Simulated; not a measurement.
Problem. All-electron atom: the einsteinium ion Es15+ in [Hg] 5f4. Calculated with a radial shooting solver on a logarithmic mesh with Libxc functionals: scalar-relativistic Kohn-Sham, BLYP, spin-polarised, spherical densities, finite nucleus; open shells are filled with parallel spins first (spin-orbit coupling, left out, can overturn this in heavy ions); Fermi nuclear charge, rms radius 5.85 fm (estimated from 0.836 A^(1/3) + 0.57 fm). Some entries of the table are withheld. Estimate them.

orbital,occ.,eigenvalue (Ry),r(max) (bohr),<r^2> (bohr^2)
1s down,1,-10237.54,0.007065,0.0002114
1s up,1,-10237.54,0.007065,0.0002114
2s up,1,-1987.470,0.04297,0.003125
2s down,1,-1987.468,0.04297,0.003125
2p up,3,-1609.332,0.03756,0.002916
2p down,3,-1609.330,0.03756,0.002916
3s up,1,-529.2104,0.1223,0.02005
3s down,1,-529.1473,0.1223,0.02005
3p up,3,-425.9791,0.1269,0.02218
3p down,3,-425.9121,0.1269,0.02218
3d up,5,-346.2198,0.1042,0.01860
3d down,5,-346.1668,0.1041,0.01860
4s up,1,-155.8388,0.2711,0.09094
4s down,1,-155.7997,0.2712,0.09095
4p up,3,-122.1748,0.2934,0.1084
4p down,3,-122.1420,0.2934,0.1083
4d up,5,-91.78751,0.2958,0.1171
4d down,5,-91.75017,0.2958,0.1170
4f up,7,-60.91176,0.2530,0.1109
4f down,7,-60.85179,0.2531,0.1108
5s up,1,-51.50688,0.5514,0.3671
5s down,1,-51.31395,0.5507,0.3658
5p up,3,-40.56515,0.6150,0.4648
5p down,3,-40.32495,0.6140,0.4632
5d up,5,-29.90306,0.6802,0.5953
5d down,5,-29.63177,0.6787,0.5937
6s up,1,-22.32210,1.076,(1)
6s down,1,-22.07797,1.077,(2)
5f up,4,-19.59053,0.7780,0.8571
5f down,0,-19.30833,0.7763,0.8604
6p up,0,-18.64464,1.221,(3)
6p down,0,-18.44402,1.224,(4)
7s up,0,-12.72408,(5),3.831
7s down,0,-12.64917,(6),3.871

Solution. 
(1) 6s up <r^2> (bohr^2): 1.345
(2) 6s down <r^2> (bohr^2): 1.355
(3) 6p up <r^2> (bohr^2): 1.727
(4) 6p down <r^2> (bohr^2): 1.747
(5) 7s up r(max) (bohr): 1.909
(6) 7s down r(max) (bohr): 1.920

Time and hardware: the run behind this took 0.42 s of wall time on one thread (processor not recorded).
